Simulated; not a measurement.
`[SiH3]SC[SiH2]Cl` + `N[SiH2][SiH3]` → `[SiH3][SiH2]N[SiH2]Cl` + `CS[SiH3]`  (ligand exchange at the Si–C bond)

Gas-phase electronic energies from the program, PBE0-D4/def2-TZVP geometries. CCSD(T)/CBS is the MP2 limit (def2-TZVPP, def2-QZVPP) plus CCSD(T) − MP2 in def2-TZVPP, frozen cores. This one scheme is used for every species. DFT in def2-TZVPP. B3LYP here is the variant with VWN-RPA as its local correlation; programs differ in this. Each species was taken in one conformer, which may not be the lowest.

Is it downhill or uphill in electronic energy at CCSD(T)/CBS, and by how much? (Estimate.)

The calculation gave: Downhill: ΔE = -77.0 kJ/mol.

What do these levels give: B3LYP-D4, B2PLYP, PBE, r2SCAN, B3LYP, SCS-MP2/def2-TZVPP, CCSD/def2-TZVPP, CCSD(T)/def2-TZVPP, HF/def2-QZVPP, MP2/def2-QZVPP, SCS-MP2/def2-QZVPP, CCSD/CBS(def2)? (Estimate.)

Computed: B3LYP-D4 -77.2, B2PLYP -79.0, PBE -70.8, r2SCAN -77.6, B3LYP -77.8, SCS-MP2/def2-TZVPP -80.5, CCSD/def2-TZVPP -79.8, CCSD(T)/def2-TZVPP -78.5, HF/def2-QZVPP -88.4, MP2/def2-QZVPP -78.3, SCS-MP2/def2-QZVPP -80.1, CCSD/CBS(def2) -78.3 kJ/mol.

Largest T1 diagnostic among the species: 0.011.

From PBE to PBE0 (25 % exact exchange), in def2-TZVPP and without D4, ΔE moves by −3.3 kJ/mol. In def2-TZVPP, CCSD(T) changes the Hartree–Fock value by +8.9 kJ/mol (the triples alone add +1.2 kJ/mol) and MP2 changes it by +8.7 kJ/mol.

Wall times of runs on species here (9 to 13 atoms): PBE0-D4/def2-TZVPP single point (4 runs), 1.2 to 8 s each on 2 to 4 threads; PBE0-D4/def2-TZVP vibrational analysis (2 runs), 39 s to 6.3 min each on 4 threads. They ran on Arm Neoverse V2 or Intel Xeon Platinum 8375C (where recorded). Some hosts were shared, and the program was a development build.
